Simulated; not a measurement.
Reactions of CH₄ClISi (`[SiH3]C(Cl)I`).

Program: an electronic-structure code. Geometries: PBE0-D4/def2-TZVP. ΔE: electronic, gas phase. CCSD(T)/CBS adds triple-zeta CCSD(T) − MP2 to the extrapolated MP2 energy (def2 sets, frozen cores). This one scheme is used for every species, atoms too. Functionals use def2-TZVPP. Open shells (•) are unrestricted, without spin–orbit coupling. Spin–orbit coupling would lower the free atoms: a little for C, Cl, Si; strongly for I. def2 core potentials past Kr. Bonds to Ge, I are less sure, by a few kJ/mol each and by 10 to 20 or more in all where they break to atoms, as the def2 sets lack core-valence functions. Scalar relativity is left out up to krypton. One conformer a species, not always the lowest.

```json
{"reaction": "`[SiH3]C(Cl)I` + `N[SiH](F)F` → `N[Si](F)(F)[SiH3]` + `ClCI`", "CCSD(T)/CBS(def2) (kJ/mol)": "11"}
{"reaction": "`[SiH3]C(Cl)I` + `O[CH]1[S][GeH2]1` → `[SiH3][CH]1[S][GeH2]1` + `OC(Cl)I`", "CCSD(T)/CBS(def2) (kJ/mol)": "?"}
{"reaction": "`[SiH3]C(Cl)I` + HCl → `[SiH3]C(Cl)Cl` + HI", "CCSD(T)/CBS(def2) (kJ/mol)": "28"}
{"reaction": "`[SiH3]C(Cl)I` + `COB1C=C1F` → `FC1=CB1[SiH3]` + `COC(Cl)I`", "CCSD(T)/CBS(def2) (kJ/mol)": "154"}
{"reaction": "`[SiH3]C(Cl)I` → `Cl[SiH2]CI`", "CCSD(T)/CBS(def2) (kJ/mol)": "-177"}
{"reaction": "`[SiH3]C(Cl)I` + H₂O → `OC(Cl)I` + SiH₄", "CCSD(T)/CBS(def2) (kJ/mol)": "69"}
{"reaction": "`[SiH3]C(Cl)I` → C• + Cl• + 4 H• + I• + Si•", "CCSD(T)/CBS(def2) (kJ/mol)": "?"}
{"reaction": "`[SiH3]C(Cl)I` + `N=C=O` → `O=C=N[SiH3]` + `ClCI`", "CCSD(T)/CBS(def2) (kJ/mol)": "-87"}
```

**Question.** Fill in the missing values. (Best estimate.)

**Answer.** The calculation gave: `[SiH3]C(Cl)I` + `O[CH]1[S][GeH2]1` → `[SiH3][CH]1[S][GeH2]1` + `OC(Cl)I`: -44.0 kJ/mol; `[SiH3]C(Cl)I` → C• + Cl• + 4 H• + I• + Si•: +2345.0 kJ/mol.

Largest T1 diagnostic: 0.018, for `N=C=O`.

Wall times of runs on species here (2 to 10 atoms): PBE0-D4/def2-TZVPP single point (18 runs), 0.2 to 4.7 s each on 2 to 4 threads; PBE0-D4/def2-TZVP relaxation (18 runs), 0.65 to 41 s each on 2 to 4 threads; CCSD(T)/def2-TZVPP single point (18 runs), 0.25 s to 4.7 min each on 2 to 4 threads, plus one NVIDIA H100 GPU for one of the runs; PBE0-D4/def2-TZVP vibrational analysis (14 runs), 0.8 s to 3.9 min each on 2 to 4 threads. They ran on various AMD EPYC, Arm Neoverse and Intel Xeon processors (where recorded). Some hosts and some GPUs were shared, and the program was a development build.
